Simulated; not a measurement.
The numbers below are computed, except where a source is named.
Problem. Fm XXXI, configuration [Xe] 4f14 5d2. Code: a radial shooting solver on a logarithmic mesh with Libxc functionals. Model: scalar-relativistic Kohn-Sham, SCAN, spin-polarised, spherical densities, finite nucleus; open shells are filled with parallel spins first (spin-orbit coupling, left out, can overturn this in heavy ions); meta-GGA in the generalised Kohn-Sham scheme; Fermi nuclear charge, rms radius 5.89 fm (estimated from 0.836 A^(1/3) + 0.57 fm). Some entries of the table are withheld. Estimate them.

orbital,occ.,eigenvalue (eV),<r> (bohr)
1s up,1,-143581.4,0.01200
1s down,1,-143581.4,0.01200
2s up,1,-28492.27,0.05029
2s down,1,-28491.71,0.05029
2p up,3,-23069.92,0.04810
2p down,3,-23069.34,0.04810
3s up,1,-8034.875,0.1299
3s down,1,-8034.619,0.1299
3p up,3,-6552.264,0.1362
3p down,3,-6551.931,0.1362
3d up,5,-5427.527,0.1245
3d down,5,-5426.959,0.1245
4s up,1,-2760.047,0.2778
4s down,1,-2759.124,0.2778
4p up,3,-2272.379,0.3020
4p down,3,-2271.523,0.3019
4d up,5,-1839.264,0.3109
4d down,5,-1838.184,0.3107
4f up,7,-1406.005,0.2981
4f down,7,-1404.880,0.2978
5s up,1,-1225.875,(1)
5s down,1,-1221.054,(2)
5p up,3,-1053.483,0.5932
5p down,3,-1048.327,0.5925
5d up,2,-883.9559,(3)

Solution. 
(1) 5s up <r> (bohr): 0.5407
(2) 5s down <r> (bohr): 0.5401
(3) 5d up <r> (bohr): 0.6395

The run behind this took 0.28 s (wall time) on one thread (processor not recorded).
